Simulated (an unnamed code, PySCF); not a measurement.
Gas-phase reaction 2 R1 → P1 + P2, each structure at its B3LYP-D3(BJ)/def2-SVP stationary point, reached from a drawn start (curvature not checked).
P1: H2O (SMILES O), charge 0, multiplicity 1.
R1, H4O4Si (SMILES O[Si](O)(O)O) (charge 0, multiplicity 1):
```json
[
 {"atom": "Si", "x (Å)": "0.0000", "y (Å)": "0.0000", "z (Å)": "0.0000"},
 {"atom": "O", "x (Å)": "0.9999", "y (Å)": "0.9821", "z (Å)": "0.8747"},
 {"atom": "H", "x (Å)": "1.8247", "y (Å)": "0.5776", "z (Å)": "1.1682"},
 {"atom": "O", "x (Å)": "-0.9999", "y (Å)": "-0.9821", "z (Å)": "0.8747"},
 {"atom": "H", "x (Å)": "-1.8247", "y (Å)": "-0.5776", "z (Å)": "1.1682"},
 {"atom": "O", "x (Å)": "0.9821", "y (Å)": "-0.9999", "z (Å)": "-0.8747"},
 {"atom": "H", "x (Å)": "0.5776", "y (Å)": "-1.8247", "z (Å)": "-1.1682"},
 {"atom": "O", "x (Å)": "-0.9821", "y (Å)": "0.9999", "z (Å)": "-0.8747"},
 {"atom": "H", "x (Å)": "-0.5776", "y (Å)": "1.8247", "z (Å)": "-1.1682"}
]
```
P2, H6O7Si2 (SMILES O[Si](O)(O)O[Si](O)(O)O) (charge 0, multiplicity 1, Z-matrix in Å and degrees):
```
O
Si 1 1.6400
O 2 1.6437 1 116.36
H 3 0.9641 2 116.83 1 80.73
O 2 1.6490 1 108.70 3 121.66
H 5 0.9644 2 115.75 1 26.86
Si 1 1.6625 2 134.05 3 93.90
O 7 1.6466 1 105.17 2 -90.98
H 8 0.9640 7 115.73 1 -164.14
O 7 1.6482 8 115.46 9 76.72
H 10 0.9744 7 112.67 8 93.43
O 7 1.6499 8 108.01 9 -44.27
H 12 0.9644 7 114.72 8 152.02
O 2 1.6684 1 104.41 7 -21.92
H 14 0.9649 2 116.24 1 158.73
```

P less R. No zero-point or thermal terms. One arrangement of each flexible species, with no search for the lowest.

Frozen-core correlation throughout.

Run with the unnamed code (Gaussian orbitals); PySCF for the D3/D4 terms. All values are computed, each at the level named.

```
level                    reaction energy (meV)
-----------------------  ---------------------
PBE-D4/def2-TZVPP                       -200.8
BLYP-D4/def2-TZVPP                      -239.7
r2SCAN-D4/def2-TZVPP                    -193.4
B3LYP-D3(BJ)/def2-TZVPP                 -227.9
B3LYP-D4/def2-TZVPP                     -240.9
PBE0-D4/def2-TZVPP                      -211.5
wB97X-V/def2-TZVPP                      -189.9
SCS-MP2/cc-pV(T+d)Z                     -180.3
CCSD(T)/cc-pV(D+d)Z                        [?]
```

Task: What belongs in the gaps?

Result: 
- CCSD(T)/cc-pV(D+d)Z, reaction energy (meV): -266.3

The unnamed code is a quantum-chemistry and plane-wave program.
